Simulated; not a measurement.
Final energies of [borazine]+ in kcal/mol relative to the state "doublet", each level at its own relaxed geometry (unnamed code in def2-TZVP; the program runs unrestricted). An optimiser finds the nearest stationary point, so a lower structure may exist.

The multiplicity alone is fixed; the levels may sit in different spatial states of the open shells.

The structure taken as zero, at PBE0/def2-TZVP:

```xyz
12

B      1.0769    -1.0407    -0.1441
N      1.3697     0.2565     0.2717
B      0.3965     1.3265     0.3735
N     -0.9958     1.0033     0.1279
B     -1.4551    -0.2412    -0.2982
N     -0.3926    -1.2972    -0.2846
H      1.8507    -1.9116    -0.3529
H      2.3383     0.4930     0.4472
H      0.7362     2.4431     0.5804
H     -1.6667     1.7577     0.2051
H     -2.5595    -0.5187    -0.6208
H     -0.6987    -2.2707    -0.3055
```
Charge +1, spin multiplicity 2.

```
state            ends at PBE0 as    PBE  r2SCAN  B3LYP (VWN5)   PBE0
-------  -----------------------  -----  ------  ------------  -----
doublet  bonds of the start (Cs)    0.0     0.0           0.0    0.0
quartet  bonds of the start (Cs)  101.2    97.0         104.4  101.3
```
